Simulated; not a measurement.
Results of a calculation; reference values are marked as such.
How relativity changes the ionisation of the uranium ion U2+ ([Rn] 5f4) to U3+ ([Rn] 5f3). Spin-unpolarised spherical Kohn-Sham, PBE, point nucleus unless stated (finite: rms radius 5.8571 fm), a radial shooting solver on a logarithmic mesh with Libxc functionals. A level marked "c x" has the speed of light scaled by that factor and shares open shells by 2j + 1; other Dirac levels either fill j = l - 1/2 first or share by 2j + 1.

level	E(U2+) (hartree)	E(U3+) (hartree)	IE (eV)	HOMO	<r> HOMO (bohr)
non-rel.	-25668.0337	-25667.1261	24.696	5f	1.358
scalar-rel.	-27978.4200	-27977.7065	19.415	5f	1.541
scalar-rel., finite nucleus	-27960.7530	-27960.0392	19.422	5f	1.541
Dirac, 2j+1 shares	-28082.2230	-28081.5171	19.209	5f7/2	1.575
Dirac, low j first	-28082.2875	-28081.5721	19.467	5f5/2	1.533
Dirac, 2j+1 shares, finite nucleus	-28064.2084	-28063.5022	19.217	5f7/2	1.574
Dirac, c x 0.85	-29517.8257	-29517.1876	17.365	5f7/2	1.708
Dirac, c x 3	-25880.8104	-25879.9263	24.058	5f7/2	1.376
Dirac, c x 100	-25668.2208	-25667.3133	24.696	5f7/2	1.358

NIST Atomic Spectra Database: 19.8 eV (measured). The relativistic part of the total energy of U2+ is -2396 hartree (Dirac, 2j+1 shares, finite nucleus), 9.3 % of the non-relativistic value. Spin polarisation and multiplet splitting of open shells are left out at every level.

Beside tabulated values, note that relativity, absent from the non-relativistic runs, is large for the heavy elements, and spin-unpolarised runs miss the spin-polarisation part of the exchange energy of open shells, and scalar-relativistic runs lack spin-orbit coupling.

Timing: 18 timed runs behind this needed 0.11 to 0.2 s of wall time each (median 0.17 s), on one thread (processor not recorded).
